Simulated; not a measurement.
Born–Oppenheimer molecular dynamics of C2H5OSi (9 atoms, charge 1, multiplicity 1). It goes on from the last frame of an earlier run, with new velocities.

Theory: UKS PBE0-D4/def2-SVP.

| Item | Value |
| --- | --- |
| ensemble | NVT, Langevin thermostat |
| time step | 1 fs |
| steps asked | 150 |
| set temperature | 1500 K |
| friction | 0.001 /fs |
| seed | 63008 |

First frame:

```xyz
9
Properties=species:S:1:pos:R:3
C 0.338 1.555 -0.392
C 0.148 0.810 0.700
O -0.123 -0.511 0.674
Si 0.098 -1.921 -0.040
H 0.250 1.123 -1.381
H 0.536 2.625 -0.297
H -0.022 1.242 1.663
H 0.674 -2.009 -1.387
H -0.336 -3.101 0.665
```

(1) What does the run give?

(2) What happens to the structure?

(3) How do temperature and energy run in time?

## Answers

(1) The run went to its last step.

* steps done: 150
* time covered: 150 fs
* mean temperature over the second half: 1227 K
* spread of the potential energy over the second half: 30.7 meV per atom
* mean potential energy of the second half above the start: 103.8 meV per atom

The mean temperature of the second half is 18 % below the set value. A run of 0.15 ps of so small a system gives no equilibrium averages.

(2) The same pairs are bonded in the first frame and the last. Pairs count as bonded within 1.25 times the sum of covalent radii (0.12 Å more for H–H). The details hang on the random start.

(3) 
```tsv
time (fs)	T (K)	potential energy less start (eV)
0	1333	0.000
5	1063	0.369
10	1126	0.388
15	697	0.899
20	866	0.788
25	867	0.840
30	1048	0.646
35	1090	0.599
40	1061	0.671
45	891	0.910
50	935	0.882
55	908	0.990
60	1231	0.638
65	1214	0.725
70	1180	0.764
75	1054	0.887
80	894	1.062
85	818	1.220
90	1024	0.997
95	1004	1.049
100	1283	0.760
105	1595	0.552
110	1429	0.642
115	1741	0.331
120	1386	0.793
125	1263	0.916
130	1402	0.858
135	1457	0.806
140	1263	1.163
145	1263	1.175
150	1160	1.279
```

Time of the run: 10 min on 2 threads of Arm Neoverse N1, on a shared host, peak memory 0.21 GiB.
